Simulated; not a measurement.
Results of a calculation; reference values are marked as such.
Pa III, 89 electrons, occupied as [Rn] 5f2 6d1. Level of theory: Dirac Kohn-Sham, LDA (Slater exchange, Perdew-Wang correlation), spin-unpolarised, spherical densities, point nucleus; open shells fill j = l - 1/2 first (a radial shooting solver on a logarithmic mesh with Libxc functionals).

Radial electron density D(r) = 4 pi r^2 rho(r):

| r (bohr) | D(r) (e/bohr) |
|---|---|
| 0.001018 | 22.42 |
| 0.001194 | 27.57 |
| 0.001391 | 33.38 |
| 0.001619 | 40.17 |
| 0.0019 | 48.46 |
| 0.002211 | 57.44 |
| 0.002575 | 67.45 |
| 0.003021 | 78.94 |
| 0.003517 | 90.50 |
| 0.004095 | 102.3 |
| 0.004805 | 114.2 |
| 0.005594 | 124.4 |
| 0.006512 | 132.7 |
| 0.007642 | 138.3 |
| 0.008897 | 140.3 |
| 0.01036 | 138.9 |
| 0.01215 | 134.4 |
| 0.01415 | 128.8 |
| 0.01647 | 124.3 |
| 0.01933 | 123.4 |
| 0.0225 | 128.4 |
| 0.0262 | 139.4 |
| 0.03074 | 155.0 |
| 0.03579 | 168.7 |
| 0.04167 | 175.5 |
| 0.04889 | 171.6 |
| 0.05692 | 159.2 |
| 0.06627 | 146.1 |
| 0.07776 | 141.7 |
| 0.09053 | 150.4 |
| 0.1054 | 164.5 |
| 0.1237 | 169.4 |
| 0.144 | 154.7 |
| 0.1676 | 127.7 |
| 0.1967 | 106.4 |
| 0.229 | 106.0 |
| 0.2666 | 117.4 |
| 0.3128 | 120.4 |
| 0.3642 | 103.2 |
| 0.424 | 75.15 |
| 0.4975 | 51.38 |
| 0.5792 | 41.18 |
| 0.6743 | 37.51 |
| 0.7913 | 32.51 |
| 0.9212 | 25.10 |
| 1.072 | 17.96 |
| 1.258 | 13.01 |
| 1.465 | 10.27 |
| 1.706 | 8.073 |
| 2.002 | 5.677 |
| 2.33 | 3.546 |
| 2.713 | 1.927 |
| 3.183 | 0.8859 |
| 3.706 | 0.3802 |
| 4.314 | 0.1483 |
| 5.063 | 0.04830 |
| 5.894 | 0.01386 |
| 6.861 | 0.003102 |
| 8.052 | 0.0004568 |

D(r) has 4 maxima, at r = 0.00897, 0.0427, 0.119, 0.296 bohr, and minima at 0.0183, 0.0753, 0.213 bohr, inside which lie 2.06, 10.89, 30.24 electrons.

Run time: the run behind this took 0.17 s (wall time) on one thread (processor not recorded).
